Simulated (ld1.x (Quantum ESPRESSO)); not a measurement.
# PBE ultrasoft dataset for Os (Z = 76), scalar-relativistic all-electron reference.

The input file (ld1.x (Quantum ESPRESSO) 7.5):

```
&input
   title='Os', zed=76., rel=1, dft='PBE', iswitch=3,
   config='[Xe] 4f14 5d6 6s1.75 6p0.25',
   nld=3, rlderiv=3.05, eminld=-2.0, emaxld=5.0, deld=0.02
 /
 &inputp
   pseudotype=3, tm=.true., lloc=-1, rcloc=0.90,
   nlcc=.true., new_core_ps=.true., rcore=0.80,
   which_augfun='PSQ', rmatch_augfun=0.70,
   file_pseudopw='Os.UPF', file_wfcaegen='ae.wfc', file_wfcncgen='nc.wfc', file_beta='beta', file_chi='chi', file_wfcusgen='us.wfc'
 /
6
6S  1  0   1.75   0.00  0.90  1.15  0.0
6S  1  0   0.00   0.05  0.90  1.15  0.0
6P  2  1   0.25   0.00  2.15  2.80  0.0
6P  2  1   0.00   5.05  2.15  2.80  0.0
5D  3  2   6.00   0.00  1.75  2.00  0.0
5D  3  2   0.00   0.10  1.75  2.00  0.0
 &test
   configts(1)='5d6 6s1.75 6p0.25'
 /
```

Command:

```bash
ld1.x < Os.in > Os.out
```

Output (shortened: banner, matrices, multipoles, cross overlaps and the repeated all-electron block are left out):

```
[... start of the log left out ...]
     ------------------------ End of All-electron run ------------------------

     --------------------- Generating US pseudopotential ---------------------

      Generating local potential from pseudized AE potential:
      Matching radius rcloc =   0.9000

      Local pseudo, rcloc= 0.900 Estimated cut-off energy=    30.58 Ry

      Computing core charge for nlcc:

       r > 0.80 : true rho core
      Core charge pseudized with two Bessel functions
      Integrated core pseudo-charge :  33.02
      Wfc-us  6S rcutus= 1.155  Estimated cut-off energy=    54.51 Ry
      Wfc-us  6S rcutus= 1.155  Estimated cut-off energy=    56.09 Ry
      Wfc-us  6P rcutus= 2.771  Estimated cut-off energy=     9.30 Ry
      Wfc-us  6P rcutus= 2.771  Estimated cut-off energy=    20.30 Ry
      Wfc-us  5D rcutus= 2.002  Estimated cut-off energy=    28.83 Ry
      Wfc-us  5D rcutus= 2.002  Estimated cut-off energy=    31.59 Ry

     Q pseudized with Bessel functions
     Expected ecutrho=     897.0985 due to l1=  1   l2=  2

       Warning: n=1, l=0 expected 0 nodes, found 1
       Setting wfc to zero for this iteration
       (This warning will only be printed once per wavefunction)

       Zero norm: self consistency problem; state:  2 (l=  0, j=0.0)

 %%%%%%%%%%%%%%%%%%%%%%%%%%%%%%%%%%%%%%%%%%%%%%%%%%%%%%%%%%%%%%%%%%%%%%%%%%%%%%
     Error in routine chargeps (1):
     negative rho
 %%%%%%%%%%%%%%%%%%%%%%%%%%%%%%%%%%%%%%%%%%%%%%%%%%%%%%%%%%%%%%%%%%%%%%%%%%%%%%

     stopping ...
```

The run stopped because the pseudo-density turned negative during the self-consistent test, most likely because a state had been found with a wrong node count and its wave set to zero before.

The run took about 0.18 s on one core of a shared server CPU.
